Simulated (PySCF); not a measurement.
Isomers of C6H10O2.

All values: PBE0/def2-SVPD (PySCF) at GFN2-xTB geometries, gas phase, one conformer each. Core orbitals are frozen in the response; Δα² is half the sum of the squared differences of the principal polarisabilities.

Task: Rank by mean static polarisability, lowest first.
A. `[CH3:1][CH2:2][C:3](=[O:4])[O:5][CH:6]1[CH2:7][CH2:8]1` with C1–C2–C3–O4 -28°, C2–C3–O5–C6 178°, C3–O5–C6–C7 -146°
B. `[O:1]=[CH:2][C@@H:3]1[CH2:4][CH2:5][CH2:6][O:7][CH2:8]1` with O1–C2–C3–C4 -86°, C2–C3–C4–C5 -69°, C3–C4–C5–C6 -52°, C4–C5–C6–O7 56°, C5–C6–O7–C8 -61°
C. `[CH3:1][CH:2]([CH3:3])[O:4]/[CH:5]=[CH:6]\[CH:7]=[O:8]` with C1–C2–O4–C5 -159°, C2–O4–C5–C6 -174°, C5–C6–C7–O8 -179°
D. `[CH3:1]/[CH:2]=[C:3](/[CH3:4])[CH2:5][C:6](=[O:7])[OH:8]` with C2–C3–C5–C6 94°, C3–C5–C6–O7 78°, C5–C6–O8–H 177°

Result: B (11.07 Å³), A (11.53 Å³), D (11.86 Å³), C (12.82 Å³).

Task: Rank by dipole moment, lowest first.
A. `[CH2:1]=[CH:2][C:3](=[O:4])[O:5][CH2:6][CH2:7][CH3:8]` with C1–C2–C3–O4 0°, C2–C3–O5–C6 179°, C3–O5–C6–C7 -107°, O5–C6–C7–C8 66° (n-propyl acrylate)
B. `[O:1]=[CH:2][C@@H:3]1[CH2:4][CH2:5][CH2:6][O:7][CH2:8]1` with O1–C2–C3–C4 -86°, C2–C3–C4–C5 -69°, C3–C4–C5–C6 -52°, C4–C5–C6–O7 56°, C5–C6–O7–C8 -61°
C. `[CH3:1][CH:2]([CH3:3])[O:4]/[CH:5]=[CH:6]\[CH:7]=[O:8]` with C1–C2–O4–C5 -159°, C2–O4–C5–C6 -174°, C5–C6–C7–O8 -179°
D. `[CH3:1][CH2:2][C:3](=[O:4])[O:5][CH:6]1[CH2:7][CH2:8]1` with C1–C2–C3–O4 -28°, C2–C3–O5–C6 178°, C3–O5–C6–C7 -146°
E. `[CH2:1]=[C:2]([CH2:3][O:4][CH3:5])[C:6]([CH3:7])=[O:8]` with C1–C2–C3–O4 24°, C2–C3–O4–C5 76°, C1–C2–C6–C7 16°

Result: A (1.67 D), D (2.01 D), E (2.67 D), B (3.12 D), C (6.34 D).

Task: Rank by HOMO energy, highest first.
A. `[O:1]=[CH:2][C@@H:3]1[CH2:4][CH2:5][CH2:6][O:7][CH2:8]1` with O1–C2–C3–C4 -86°, C2–C3–C4–C5 -69°, C3–C4–C5–C6 -52°, C4–C5–C6–O7 56°, C5–C6–O7–C8 -61°
B. `[CH3:1]/[CH:2]=[C:3](/[CH3:4])[CH2:5][C:6](=[O:7])[OH:8]` with C2–C3–C5–C6 94°, C3–C5–C6–O7 78°, C5–C6–O8–H 177°
C. `[CH3:1][CH2:2][C:3](=[O:4])[O:5][CH:6]1[CH2:7][CH2:8]1` with C1–C2–C3–O4 -28°, C2–C3–O5–C6 178°, C3–O5–C6–C7 -146°
D. `[CH2:1]=[CH:2][C:3](=[O:4])[O:5][CH2:6][CH2:7][CH3:8]` with C1–C2–C3–O4 0°, C2–C3–O5–C6 179°, C3–O5–C6–C7 -107°, O5–C6–C7–C8 66°

Result: B (-6.89 eV), A (-7.19 eV), C (-7.87 eV), D (-8.13 eV).

All values together:

| SMILES | μ (D) | HOMO (eV) | LUMO (eV) | α (Å³) | Δα (Å³) |
| --- | --- | --- | --- | --- | --- |
| O=C[C@@H]1CCCOC1 | 3.12 | -7.19 | -0.88 | 11.07 | 2.09 |
| C=CCOCC(C)=O | 2.14 | -7.15 | -0.84 | 11.90 | 3.65 |
| C=CC(=O)OCCC | 1.67 | -8.13 | -1.40 | 11.97 | 5.51 |
| C/C=C(/C)CC(=O)O | 1.76 | -6.89 | -0.24 | 11.86 | 4.03 |
| CCC(=O)OC1CC1 | 2.01 | -7.87 | 0.24 | 11.53 | 4.43 |
| C=C(COC)C(C)=O | 2.67 | -7.28 | -1.78 | 11.81 | 3.80 |
| CC(C)O/C=C\C=O | 6.34 | -7.01 | -1.39 | 12.82 | 7.78 |

Conformers: `[O:1]=[CH:2][C@@H:3]1[CH2:4][CH2:5][CH2:6][O:7][CH2:8]1` with O1–C2–C3–C4 -86°, C2–C3–C4–C5 -69°, C3–C4–C5–C6 -52°, C4–C5–C6–O7 56°, C5–C6–O7–C8 -61°; `[CH2:1]=[CH:2][CH2:3][O:4][CH2:5][C:6]([CH3:7])=[O:8]` with C1–C2–C3–O4 -142°, C2–C3–O4–C5 177°, C3–O4–C5–C6 -74°, O4–C5–C6–C7 -33°; `[CH2:1]=[CH:2][C:3](=[O:4])[O:5][CH2:6][CH2:7][CH3:8]` with C1–C2–C3–O4 0°, C2–C3–O5–C6 179°, C3–O5–C6–C7 -107°, O5–C6–C7–C8 66°; `[CH3:1]/[CH:2]=[C:3](/[CH3:4])[CH2:5][C:6](=[O:7])[OH:8]` with C2–C3–C5–C6 94°, C3–C5–C6–O7 78°, C5–C6–O8–H 177°; `[CH3:1][CH2:2][C:3](=[O:4])[O:5][CH:6]1[CH2:7][CH2:8]1` with C1–C2–C3–O4 -28°, C2–C3–O5–C6 178°, C3–O5–C6–C7 -146°; `[CH2:1]=[C:2]([CH2:3][O:4][CH3:5])[C:6]([CH3:7])=[O:8]` with C1–C2–C3–O4 24°, C2–C3–O4–C5 76°, C1–C2–C6–C7 16°; `[CH3:1][CH:2]([CH3:3])[O:4]/[CH:5]=[CH:6]\[CH:7]=[O:8]` with C1–C2–O4–C5 -159°, C2–O4–C5–C6 -174°, C5–C6–C7–O8 -179°.

Run times: 7 timed runs behind this (TDDFT PBE0/def2-SVPD; inputs of 18 atoms) needed 40 s to 2.4 min of wall time each (median 79 s), on one thread of Arm Neoverse N1 or Arm Neoverse V1 (where recorded). Some hosts were shared with other jobs, which can slow a run.
